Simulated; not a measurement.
A set of 12 reactions (ligand exchange), with CCSD(T)/CBS values in kJ/mol:

```
                                                                                           reaction      ΔE
                                   `[CH3][Sn]([F])([F])[SH]` + H₂S → `[F][Sn]([F])([SH])[SH]` + CH₄   -62.0
                             `F[B](F)[AlH2]` + `[CH2]1[NH][AlH]1` → `[AlH2][N]1[CH2][AlH]1` + `FBF`  -142.8
                                                    `C[Si](F)(F)C#N` + H–F → `C[Si](F)(F)F` + `C#N`  -122.8
                                     `C=C[CH2][Al]([Cl])[Cl]` + H–F → `C=C[CH2][Al]([F])[Cl]` + HCl   -17.9
`[F][Al]1[CH]=[C]1[SiH3]` + `[NH2][Al]([OH])[F]` → `[NH2][Al]([F])[O][SiH3]` + `[F][Al]1[CH]=[CH]1`   -99.5
                                                                `BC(C)CO` + `NCS` → `BSCN` + `CCCO`  -105.9
                                       `C=[N][Al]([NH2])[OH]` + H₂S → `[NH2][Al]([OH])[SH]` + `C=N`   -53.8
                                `[CH3][In]([F])[c]1ccccc1` + H–F → `[CH3][In]([F])[F]` + `c1ccccc1`   -66.1
                                   `B[Se][AlH][CH3]` + `[SiH3]S` → `[CH3][AlH][S][SiH3]` + `B[SeH]`    -1.0
                                            `[SiH3]SC1CO1` + `CCB(O)O` → `CCB(O)O[SiH3]` + `SC1CO1`   -29.1
                        `[SiH3][GeH2][SiH3]` + `OC(O)[SiH3]` → `OC([SiH3])O[SiH3]` + `[SiH3][GeH3]`   -60.1
                                     `[Cl][Al]([Cl])[Br]` + `CCNC` → `CC[N](C)[Al]([Cl])[Cl]` + HBr    62.7
```

Computed with an electronic-structure code on PBE0-D4/def2-TZVP structures; ΔE is electronic, products minus reactants. CCSD(T)/CBS adds triple-zeta CCSD(T) − MP2 to the extrapolated MP2 energy (def2 sets, frozen cores). This one scheme is used for every species. DFT in def2-TZVPP. B3LYP here is the variant with VWN-RPA as its local correlation; programs differ in this. def2 core potentials past Kr. For Br, Ge, In, Se, Sn outer-core shells are correlated without core-valence functions, which leaves a few kJ/mol of doubt a bond. Scalar relativity is left out up to krypton. One conformer a species, not always the lowest. Close contacts that the SMILES don't draw, and that count in the energies: O···B 1.76 Å in `BC(C)CO`; H···Al 1.94 Å in `B[Se][AlH][CH3]`.

(1) Give the mean, mean absolute and largest difference (level minus CCSD(T)/CBS, kJ/mol) for: r2SCAN-D4, PBE0-D4, B3LYP-D4, ωB97M-V, PBE, r2SCAN, B3LYP, SCS-MP2/def2-TZVPP, CCSD/def2-TZVPP, CCSD(T)/def2-TZVPP, HF/def2-QZVPP, HF/CBS(def2), MP2/CBS(def2), CCSD/CBS(def2). (An estimate is asked.)

The largest T1 diagnostic in the set is 0.016, for `[CH3][In]([F])[F]` (customary mark 0.02).

CCSD(T)/CBS is a level of theory with its own doubt, and the functionals carry their triple-zeta basis error, so these figures describe this set and don't rank the functionals.

## Answers

(1) The program gave:
```json
{"level": "r2SCAN-D4", "mean": "-1.9", "mean absolute": "3.7", "largest": "-15.7"}
{"level": "PBE0-D4", "mean": "3.9", "mean absolute": "5.7", "largest": "12.8"}
{"level": "B3LYP-D4", "mean": "-3.8", "mean absolute": "5.3", "largest": "-12.9"}
{"level": "ωB97M-V", "mean": "-1.3", "mean absolute": "3.1", "largest": "-11.2"}
{"level": "PBE", "mean": "4.6", "mean absolute": "8.7", "largest": "18.7"}
{"level": "r2SCAN", "mean": "-2.0", "mean absolute": "4.4", "largest": "-18.2"}
{"level": "B3LYP", "mean": "-4.6", "mean absolute": "7.8", "largest": "-25.4"}
{"level": "SCS-MP2/def2-TZVPP", "mean": "-3.2", "mean absolute": "4.7", "largest": "-11.4"}
{"level": "CCSD/def2-TZVPP", "mean": "-2.1", "mean absolute": "3.6", "largest": "-6.4"}
{"level": "CCSD(T)/def2-TZVPP", "mean": "-0.7", "mean absolute": "2.7", "largest": "-5.9"}
{"level": "HF/def2-QZVPP", "mean": "-13.9", "mean absolute": "18.8", "largest": "-37.9"}
{"level": "HF/CBS(def2)", "mean": "-14.0", "mean absolute": "19.0", "largest": "-38.2"}
{"level": "MP2/CBS(def2)", "mean": "0.5", "mean absolute": "3.6", "largest": "-12.3"}
{"level": "CCSD/CBS(def2)", "mean": "-1.4", "mean absolute": "2.7", "largest": "-4.8"}
```

Wall times of runs on species here (2 to 17 atoms): PBE0-D4/def2-TZVPP single point (45 runs), 0.15 to 22 s each on 2 to 4 threads, plus one NVIDIA H100 GPU for 3 of the runs; r2SCAN-D4/def2-TZVPP single point (45 runs), 0.45 to 30 s each on 2 to 4 threads, plus one NVIDIA H100 GPU for 3 of the runs; CCSD(T)/def2-QZVPP single point (9 runs), 0.75 s to 3.2 min each on 2 threads; wB97M-V/def2-TZVPP single point (45 runs), 0.55 to 44 s each on 2 to 4 threads, plus one NVIDIA H100 GPU for 3 of the runs; MP2/def2-QZVPP single point (36 runs), 5.5 to 52 s each on 2 to 4 threads, plus one NVIDIA H100 GPU for 3 of the runs; PBE0-D4/def2-TZVP vibrational analysis (35 runs), 1.2 s to 5 min each on 2 to 4 threads. They ran on various AMD EPYC, Arm Neoverse and Intel Xeon processors (where recorded). Some hosts and some GPUs were shared, and the program was a development build.
